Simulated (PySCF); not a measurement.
Isomers of CH8Si3. All species are isolated molecules in the gas phase. One relaxed conformer stands for each flexible species; it need not be the lowest. Strings in code marks are SMILES.

The four lowest singlet excitations (Tamm–Dancoff). These are ωB97X-D3(BJ)/def2-TZVP // PBE0-D3(BJ)/def2-TZVP run with PySCF 2.14.0 values and carry that method's errors. Excitations are Tamm–Dancoff values on a coarser integration grid. The basis has no diffuse functions, so Rydberg states are missing or too high.

```
state  energy (eV)  wavelength (nm)  oscillator strength
-----  -----------  ---------------  -------------------
S1            4.15              299                0.459
S2            4.35              285                0.002
S3            5.25              236                0.004
S4            5.34              232                0.001
```

Problem. Name which member gives these states.
(A) `C=[Si]([SiH3])[SiH3]`
(B) `[SiH3][Si@@H]1C[SiH2]1`
(C) `C[SiH2][SiH]=[SiH2]` (C–Si–Si–Si torsion 105°)
(D) `[SiH2]=[SiH]C[SiH3]` (Si–Si–C–Si torsion 71°)

Solution. C, `C[SiH2][SiH]=[SiH2]` (C–Si–Si–Si torsion 105°)
